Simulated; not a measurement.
Po IV, 81 electrons, occupied as [Xe] 4f13 5d9 6s1 6p4 (not the ground configuration). Calculated with a radial shooting solver on a logarithmic mesh with Libxc functionals: scalar-relativistic Kohn-Sham, PBE, spin-unpolarised, spherical densities, point nucleus. Some entries of the table are withheld. Estimate them.

| orbital | occ. | eigenvalue (eV) | <r^2> (bohr^2) | <1/r> (bohr^-1) |
|---|---|---|---|---|
| 1s | 2 | -93352.24 | (1) | 105.4 |
| 2s | 2 | -16900.40 | 0.005070 | 24.76 |
| 2p | 6 | -14420.41 | 0.004359 | 21.54 |
| 3s | 2 | -4151.813 | 0.03255 | 9.170 |
| 3p | 6 | -3446.037 | 0.03395 | 8.241 |
| 3d | 10 | -2749.468 | 0.02814 | 7.718 |
| 4s | 2 | -1011.915 | 0.1536 | 3.972 |
| 4p | 6 | -779.9484 | 0.1762 | 3.560 |
| 4d | 10 | -518.9531 | 0.1954 | 3.212 |
| 4f | 13 | -233.0766 | (2) | (3) |
| 5s | 2 | -220.8839 | 0.7090 | 1.725 |
| 5p | 6 | -152.9814 | 0.9063 | 1.494 |
| 5d | 9 | -76.1923 | 1.381 | 1.191 |
| 6s | 1 | -50.2473 | 3.683 | 0.7134 |
| 6p | 4 | -34.6842 | (4) | 0.5823 |

Answer. 
(1) 1s <r^2> (bohr^2): 0.0003351
(2) 4f <r^2> (bohr^2): 0.2113
(3) 4f <1/r> (bohr^-1): 2.847
(4) 6p <r^2> (bohr^2): 5.362

Time and hardware: the calculation behind this needed 0.15 s of wall time on one thread (processor not recorded).
